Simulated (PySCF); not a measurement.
C4H7BO, SMILES CB1CC=CO1.

Geometry: PBE0-D3(BJ)/def2-SVP. This is a generated structure with no PubChem entry under its InChIKey; it may be hypothetical. The values are those of a single conformer.

Two levels are set side by side: TDA-PBE/def2-SVPD (PySCF) and TDA-PBE0/def2-SVPD (PySCF). Vertical, same geometry. The lowest singlet is HOMO→LUMO 85 %, HOMO→LUMO+2 13 % with PBE and HOMO→LUMO 89 % with the other functional; states are paired by order. Differences are taken from unrounded values.

```csv
quantity,TDA-PBE0
lowest singlet excitation (eV),5.75
lowest triplet excitation (TDA) (eV),4.00
first bright state (f over 0.05) (eV),5.75
its oscillator strength,0.08
```

Question: What does TDA-PBE give, and how far is it from TDA-PBE0? (The exact figures need the calculation; the answer reports its results.)

Answer: 
```
quantity                               TDA-PBE  TDA-PBE minus TDA-PBE0
-------------------------------------  -------  ----------------------
lowest singlet excitation (eV)            5.18                   -0.57
lowest triplet excitation (TDA) (eV)      3.95                   -0.05
first bright state (f over 0.05) (eV)     5.18                   -0.57
its oscillator strength                   0.07                   -0.01
```

Functionals without exact exchange tend to place singlet excitations lower, as here. Differences between two approximate levels are no errors against the true value.

Rough cost on one machine, each run with all the roots and properties that it gave: TDA-PBE0 against TDA-PBE about 2 times.
